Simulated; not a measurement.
Someone proposes this structure and relaxes it. GeH5Si (intended: SMILES [SiH2][GeH3]), bond Ge2-H6 stretched by 1.4 A.

```xyz
7

Si     1.4448    -0.3298     0.3885
Ge    -0.8428    -0.1090     0.0899
H      2.2230     0.7874    -0.1486
H      2.0080    -1.5624    -0.1630
H     -1.6493    -0.4807     1.3047
H     -1.6962     2.6083    -0.4669
H     -1.4875    -0.9139    -1.0046
```
Charge 0, spin multiplicity 2.

Level of theory: r2SCAN0/def2-TZVP, unrestricted.

After 17 energy evaluations the energy has fallen by 302.8 kJ/mol and the intended bonds are there. Against the start: Newly counted as bonds: Ge2–H6 (2.90 → 1.53 Å). The end point (Cs): minimum.

Final geometry:
```xyz
7

Si     1.3810    -0.0565     0.3249
Ge    -0.9514     0.1659     0.0327
H      2.1779     0.6882    -0.6782
H      1.8394    -1.4642     0.3886
H     -1.6838    -0.5495     1.1682
H     -1.3349     1.6456     0.0603
H     -1.4281    -0.4296    -1.2967
```

Another start of this set ends 25.15 kJ/mol lower at this level ([SiH3][GeH2]; Cs). At the end point <S²> = 0.76. Bonds are judged by distance (1.2 times the sum of covalent radii, 1.32 for bridging hydrogen, 1.5 where pieces are held stiffly; atoms across a flat four-ring of two O, N, S or halogen bridges, and doubly bridged s-block atoms, are not joined).

The first relaxation and Hessian took very roughly 8 core-minutes.
